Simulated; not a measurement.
The numbers below are computed, except where a source is named.
All-electron atom: No72+ in [Ar] 3d8 4s2 4p2 (not the ground configuration). Level of theory: scalar-relativistic Kohn-Sham, r2SCAN, spin-polarised, spherical densities, finite nucleus; open shells are filled with parallel spins first (spin-orbit coupling, left out, can overturn this in heavy ions); meta-GGA in the generalised Kohn-Sham scheme; Fermi nuclear charge, rms radius 5.9 fm (estimated from 0.836 A^(1/3) + 0.57 fm) (a radial shooting solver on a logarithmic mesh with Libxc functionals).

Normalised radial functions P(r) = r R(r), r in bohr:

r         3p down  4s down
0.001598   0.0679   0.5905
0.002015   0.0970   0.6492
0.002562   0.1398   0.7020
0.00323    0.1981   0.7378
0.004074   0.2790   0.7485
0.005179   0.3937   0.7193
0.006531   0.5425   0.6366
0.008237   0.7347   0.4853
0.01047    0.9813   0.2451
0.01321    1.2570  -0.0666
0.01665    1.5421  -0.4319
0.02117    1.7875  -0.8031
0.0267     1.8835  -1.0518
0.03394    1.7087  -1.0554
0.0428     1.1589  -0.6987
0.05398    0.1973   0.0177
0.06862   -1.0973   0.9225
0.08654   -2.3000   1.5126
0.1091    -3.0106   1.3326
0.1387    -2.9182   0.1742
0.175     -2.1387  -1.3691
0.2207    -1.1568  -2.3750
0.2805    -0.4205  -2.2266
0.3538    -0.1019  -1.3094
0.4497    -0.0134  -0.4552
0.5672    -0.0009  -0.0927
0.7153    0.0000  -0.0095

3p down: eigenvalue -10772.5 eV, 1 radial node at r = 0.0561 bohr, <r> = 0.129 bohr, 90 % of the charge inside 0.192 bohr. 4s down: eigenvalue -6145.2 eV, 3 radial nodes at r = 0.0126, 0.0537, 0.143 bohr, <r> = 0.242 bohr, 90 % of the charge inside 0.343 bohr.

Run time: the calculation behind this took 0.18 s of wall time on one thread (processor not recorded).
